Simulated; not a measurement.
Geometry optimisation, UKS LDA/STO-3G.

input.yaml

```yaml
crystal:
  periodic: [false, false, false]
  atoms:
    - { symbol: C, position_ang: [-0.5988, -1.4333, 0.1726] }
    - { symbol: B, position_ang: [0.5866, -0.4036, 0.0552] }
    - { symbol: F, position_ang: [1.9052, -0.9167, 0.0982] }
    - { symbol: Si, position_ang: [0.3718, 1.5177, -0.15] }
    - { symbol: F, position_ang: [-0.5702, 1.7863, -1.5798] }
    - { symbol: H, position_ang: [-0.2858, -2.4155, 0.271] }
    - { symbol: H, position_ang: [-1.2374, -1.1159, 1.0464] }
    - { symbol: H, position_ang: [-1.2247, -1.2933, -0.7654] }
    - { symbol: H, position_ang: [-0.4601, 2.0247, 1.0493] }
    - { symbol: H, position_ang: [1.5964, 2.1984, -0.1946] }
magnetization:
  spin_polarized: true
basis:
  gaussian: { orbitals: STO-3G }
hamiltonian:
  xc: lda
relax:
  f_tol: 0.02
  max_steps: 50
output:
  orbitals: {}
```

Run as:

```bash
$ dft run input.yaml --threads 1 --pin off --max-ram 2048MiB --backend cpu --events-out ev --progress --plain --runs-dir out
```

**Question.** Where does it end, and by what steps?

**Answer.** The run converged. The force dipped under the threshold on the way, but the program's further checks kept it going. Limits of this set-up: minimal basis. After 27 steps the energy has fallen by 0.643 eV; F5 moved furthest, 0.86 Å.

| step | energy less start (eV) | largest force component (eV/Å) | accepted |
| --- | --- | --- | --- |
| 0 | 0.0000 | 4.170 | yes |
| 1 | -0.5531 | 1.644 | yes |
| 2 | -0.6207 | 0.570 | yes |
| 3 | -0.6283 | 0.116 | yes |
| 4 | -0.6288 | 0.073 | yes |
| 5 | -0.6298 | 0.031 | yes |
| 6 | -0.6312 | 0.054 | yes |
| 7 | -0.6316 | 0.159 | yes |
| 8 | -0.6332 | 0.118 | yes |
| 9 | -0.6356 | 0.028 | yes |
| 10 | -0.6363 | 0.150 | yes |
| 11 | -0.6363 | 0.206 | no |
| 12 | -0.6387 | 0.036 | yes |
| 13 | -0.6399 | 0.006 | yes |
| 14 | -0.6398 | 0.153 | no |
| 15 | -0.6409 | 0.056 | yes |
| 16 | -0.6414 | 0.082 | yes |
| 17 | -0.6418 | 0.060 | yes |
| 18 | -0.6422 | 0.072 | yes |
| 19 | -0.6428 | 0.018 | yes |
| 20 | -0.6426 | 0.080 | no |
| 21 | -0.6431 | 0.016 | yes |
| 22 | -0.6431 | 0.031 | yes |
| 23 | -0.6432 | 0.022 | yes |
| 24 | -0.6433 | 0.028 | yes |
| 25 | -0.6434 | 0.021 | yes |
| 26 | -0.6434 | 0.027 | yes |
| 27 | -0.6434 | 0.018 | yes |

```xyz
10
Properties=species:S:1:pos:R:3
C -0.556 -1.451 -0.018
B 0.579 -0.402 0.303
F 1.698 -0.821 0.851
Si 0.318 1.527 -0.107
F -1.100 1.806 -0.907
H -0.281 -2.492 0.211
H -1.469 -1.205 0.551
H -0.842 -1.393 -1.082
H 0.319 2.326 1.121
H 1.417 2.053 -0.919
```

Time of the run: 49 s on 1 thread of Arm Neoverse V2, on a shared host, peak memory 0.15 GiB.
